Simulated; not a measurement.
Reactions of CH$_{5}$ClSiTe (`[SiH3]C(Cl)[TeH]`).

Program: an electronic-structure code. Geometries: PBE0-D4/def2-TZVP. ΔE: electronic, gas phase. CCSD(T)/CBS adds triple-zeta CCSD(T) − MP2 to the extrapolated MP2 energy (def2 sets, frozen cores). This one scheme is used for every species. DFT in def2-TZVPP. Elements past krypton have def2 core potentials. For As, Br, Ge, I, Sn, Te outer-core shells are correlated without core-valence functions, which leaves a few kJ/mol of doubt a bond. Scalar relativity is left out up to krypton. Each species was taken in one conformer, which may not be the lowest.

| reaction | ωB97M-V (eV) | B2PLYP (eV) | MP2/CBS(def2) (eV) | CCSD(T)/CBS(def2) (eV) |
| --- | --- | --- | --- | --- |
| `[SiH3]C(Cl)[TeH]` + HBr → `[SiH3]C(Cl)Br` + H₂Te | 0.26 | 0.25 | 0.39 | 0.34 |
| `[SiH3]C(Cl)[TeH]` + `OC(O)[SiH3]` → `OC([SiH3])O[SiH3]` + `ClC[TeH]` | -0.84 | -0.90 | -0.79 | -0.81 |
| `[SiH3]C(Cl)[TeH]` + `FC#CF` → `FC#C[TeH]` + `FC([SiH3])Cl` | -0.81 | -0.86 | -0.73 | -0.77 |
| `[SiH3]C(Cl)[TeH]` + `[NH2][Al]([F])[F]` → `[NH2][Al]([F])[TeH]` + `FC([SiH3])Cl` | 1.23 | 1.30 | 1.55 | 1.41 |
| `[SiH3]C(Cl)[TeH]` + `B[AsH]N` → `N[AsH][TeH]` + `BC([SiH3])Cl` | -1.13 | -1.11 | -0.99 | -0.99 |
| `[SiH3]C(Cl)[TeH]` + `O=CC(O)F` → `O=CC(F)[TeH]` + `OC([SiH3])Cl` | 0.44 | 0.39 | 0.50 | 0.47 |
| `[SiH3]C(Cl)[TeH]` + `O=C=C[SiH3]` → `O=C=C([SiH3])[SiH3]` + `ClC[TeH]` | -0.35 | -0.38 | -0.35 | -0.34 |
| `[SiH3]C(Cl)[TeH]` + `[NH2][SnH]([OH])[F]` → `[NH2][SnH]([F])[O][SiH3]` + `ClC[TeH]` | -1.02 | -1.08 | -0.99 | -1.02 |
| `[SiH3]C(Cl)[TeH]` + `N[CH2][GeH3]` → `[SiH3]N[CH2][GeH3]` + `ClC[TeH]` | -0.44 | -0.49 | -0.40 | -0.41 |
| `[SiH3]C(Cl)[TeH]` + HI → `[SiH3]C(Cl)I` + H₂Te | 0.16 | 0.15 | 0.18 | 0.17 |

Largest T1 diagnostic: 0.016, for `O=C=C[SiH3]`.

Wall-clock times of runs on species here (2 to 13 atoms): PBE0-D4/def2-TZVPP single point (26 runs), 0.25 to 7.5 s each on 2 to 4 threads; CCSD(T)/def2-TZVPP single point (26 runs), 0.75 s to 5.6 min each on 2 to 4 threads, plus one NVIDIA H100 GPU for one of the runs. They ran on various AMD EPYC, Arm Neoverse and Intel Xeon processors (where recorded). Some hosts and some GPUs were shared, and the program was a development build.
